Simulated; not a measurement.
Reactions of C4H9FOZn, SMILES `CC(C)(C)[O][Zn][F]`.

Calculated with an electronic-structure code (gas phase, PBE0-D4/def2-TZVP geometries, no zero-point term in ΔE). CCSD(T)/CBS adds triple-zeta CCSD(T) − MP2 to the extrapolated MP2 energy (def2 sets, frozen cores). This one scheme is used for every species, atoms too. Functionals use def2-TZVPP. No spin–orbit coupling; open shells (•) take unrestricted orbitals. Spin–orbit coupling would lower the free atoms: a little for C, F, O. def2 core potentials past Kr. Bonds to Ga, Sn, Zn are less sure, by a few kJ/mol each and by 10 to 20 or more in all where they break to atoms, as the def2 sets lack core-valence functions. Scalar relativity is left out up to krypton. Each species was taken in one conformer, which may not be the lowest.

```json
{"reaction": "`CC(C)(C)[O][Zn][F]` + `C#C` → `C#[C][Zn][F]` + `CC(C)(C)O`", "ωB97M-V (kJ/mol)": "-24", "HF/CBS(def2) (kJ/mol)": "-23", "PBE0-D4 (kJ/mol)": "-26", "CCSD(T)/CBS(def2) (kJ/mol)": "-14"}
{"reaction": "`CC(C)(C)[O][Zn][F]` + CH₃SH → `C[S][Zn][F]` + `CC(C)(C)O`", "ωB97M-V (kJ/mol)": "-54", "HF/CBS(def2) (kJ/mol)": "-58", "PBE0-D4 (kJ/mol)": "-59", "CCSD(T)/CBS(def2) (kJ/mol)": "-51"}
{"reaction": "`CC(C)(C)[O][Zn][F]` → 4 C• + F• + 9 H• + O• + Zn (atom)", "ωB97M-V (kJ/mol)": "6073", "HF/CBS(def2) (kJ/mol)": "4472", "PBE0-D4 (kJ/mol)": "6081", "CCSD(T)/CBS(def2) (kJ/mol)": "6078"}
{"reaction": "`CC(C)(C)[O][Zn][F]` + `[CH2]1[NH][SnH2]1` → `C[N]1[CH2][SnH2]1` + `CC(C)[O][Zn][F]`", "ωB97M-V (kJ/mol)": "31", "HF/CBS(def2) (kJ/mol)": "16", "PBE0-D4 (kJ/mol)": "29", "CCSD(T)/CBS(def2) (kJ/mol)": "34"}
{"reaction": "`CC(C)(C)[O][Zn][F]` + CH₃OH → `C[O][Zn][F]` + `CC(C)(C)O`", "ωB97M-V (kJ/mol)": "8", "HF/CBS(def2) (kJ/mol)": "0", "PBE0-D4 (kJ/mol)": "8", "CCSD(T)/CBS(def2) (kJ/mol)": "9"}
{"reaction": "`CC(C)(C)[O][Zn][F]` + `[CH3][GaH2]` → `[F][Zn][GaH2]` + `COC(C)(C)C`", "ωB97M-V (kJ/mol)": "38", "HF/CBS(def2) (kJ/mol)": "39", "PBE0-D4 (kJ/mol)": "34", "CCSD(T)/CBS(def2) (kJ/mol)": "52"}
{"reaction": "`CC(C)(C)[O][Zn][F]` + `CC(C)(C)O[Si]Cl` → `[F][Zn][Cl]` + `CC(C)(C)O[Si]OC(C)(C)C`", "ωB97M-V (kJ/mol)": "-94", "HF/CBS(def2) (kJ/mol)": "-117", "PBE0-D4 (kJ/mol)": "-91", "CCSD(T)/CBS(def2) (kJ/mol)": "-94"}
{"reaction": "`CC(C)(C)[O][Zn][F]` + `F[CH2][AlH2]` → `F[CH2][Zn][F]` + `CC(C)(C)[O][AlH2]`", "ωB97M-V (kJ/mol)": "-111", "HF/CBS(def2) (kJ/mol)": "-103", "PBE0-D4 (kJ/mol)": "-108", "CCSD(T)/CBS(def2) (kJ/mol)": "-103"}
{"reaction": "`CC(C)(C)[O][Zn][F]` + `COB(N)O` → `COB(N)OC` + `CC(C)[O][Zn][F]`", "ωB97M-V (kJ/mol)": "70", "HF/CBS(def2) (kJ/mol)": "54", "PBE0-D4 (kJ/mol)": "68", "CCSD(T)/CBS(def2) (kJ/mol)": "74"}
{"reaction": "`CC(C)(C)[O][Zn][F]` → `CC(C)[O][Zn][F]` + `[CH2]` (triplet)", "ωB97M-V (kJ/mol)": "453", "HF/CBS(def2) (kJ/mol)": "296", "PBE0-D4 (kJ/mol)": "445", "CCSD(T)/CBS(def2) (kJ/mol)": "452"}
```

Largest T1 diagnostic: 0.017, for `C[O][Zn][F]`.

Wall times of runs on species here (3 to 29 atoms): PBE0-D4/def2-TZVPP single point (23 runs), 0.35 to 11 s each on 2 to 8 threads, plus one NVIDIA H100 GPU for 6 of the runs; wB97M-V/def2-TZVPP single point (23 runs), 1.1 to 32 s each on 2 to 8 threads, plus one NVIDIA H100 GPU for 6 of the runs; CCSD(T)/def2-TZVPP single point (15 runs), 1 s to 17 min each on 2 to 8 threads, plus one NVIDIA H100 GPU for 4 of the runs; PBE0-D4/def2-TZVP vibrational analysis (17 runs), 1.9 s to 4.9 min each on 2 to 8 threads, plus one NVIDIA H100 GPU for 2 of the runs. They ran on various AMD EPYC, Arm Neoverse and Intel Xeon processors (where recorded). Some hosts and some GPUs were shared with other jobs. The program was a development build.
